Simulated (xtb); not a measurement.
xtb was given this input:
```
$ xtb mol.xyz --gfn 0 --chrg 1 --uhf 1 --alpb water --json

# file mol.xyz
2

I     -0.00000000    -0.00000000    -1.31100831
I      0.00000000     0.00000000     1.31100831
```

**Question.** Predict the total energy from GFN0-xTB with ALPB(water) in xtb 6.7.1.

**Answer.** -5.047997 Ha. The solvation free energy is reported as 0 Ha in this run, which is not physical for an ion in water, so the total energy should not be used to judge solvation.
